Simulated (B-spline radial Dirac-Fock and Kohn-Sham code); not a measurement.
Scattering functions of Md⁹⁵⁺

System: Md⁹⁵⁺, [He] 2s2 2p2.

Input file task.json (cfg lists n, l and occupation; rrms is the nuclear radius in fm):

```json
{"items": [{
  "Z": 101,
  "q": 95,
  "cfg": [[1, 0, 2], [2, 0, 2], [2, 1, 2]],
  "A": 258,
  "rrms": 5.8921,
  "do": ["scatter"],
  "s": [0.0, 0.05, 0.1, 0.15, 0.2, 0.25, 0.3, 0.35, 0.4, 0.45, 0.5, 0.6, 0.7, 0.8, 0.9, 1.0, 1.1, 1.2, 1.4, 1.6, 1.8, 2.0, 2.5, 3.0, 3.5, 4.0, 5.0, 6.0],
  "pz": [0, 0.1, 0.2, 0.3, 0.4, 0.5, 0.6, 0.8, 1.0, 1.2, 1.4, 1.6, 1.8, 2.0, 2.5, 3.0, 4.0, 5.0, 7.0, 10.0, 15.0, 20.0, 30.0, 40.0, 60.0, 100.0],
  "hv_scatter": [2000, 8047.8, 10000, 17479.3, 20000, 30000, 50000, 500000]
}]}
```

Command: `python xray_run.py task.json out`

Method: Dirac-Fock densities. Computed with a radial finite-basis atomic code. f₀ is the Fourier transform of the spherical electron density, S the Waller-Hartree incoherent function, and s = sin θ/λ. The electron scattering factor follows from the Mott-Bethe formula f_e = 0.023934 Å⁻¹·(Z − f₀)/s².

```
s (Å⁻¹)     f₀      S  f_e (Å)
      0  6.000  0.000        –
   0.05  6.000  0.000  909.494
    0.1  5.999  0.001  227.375
   0.15  5.998  0.003  101.057
    0.2  5.997  0.005   56.845
   0.25  5.995  0.007   36.382
    0.3  5.993  0.011   25.266
   0.35  5.990  0.015   18.563
    0.4  5.987  0.019   14.213
   0.45  5.984  0.024   11.230
    0.5  5.980  0.030    9.097
    0.6  5.971  0.043    6.318
    0.7  5.961  0.058    4.642
    0.8  5.949  0.075    3.555
    0.9  5.936  0.095    2.809
      1  5.921  0.117    2.276
    1.1  5.905  0.141    1.881
    1.2  5.887  0.167    1.581
    1.4  5.847  0.226    1.162
    1.6  5.801  0.292    0.890
    1.8  5.750  0.366    0.704
      2  5.694  0.446    0.570
    2.5  5.533  0.673    0.366
      3  5.346  0.931    0.254
    3.5  5.138  1.208    0.187
      4  4.915  1.496    0.144
      5  4.443  2.071    0.092
      6  3.967  2.603    0.065
```

f₀ starts at the number of electrons, 6. The sum of ⟨r²⟩ over the electrons is 0.01083 bohr². For an ion f_e diverges as s goes to zero, because of the net charge.
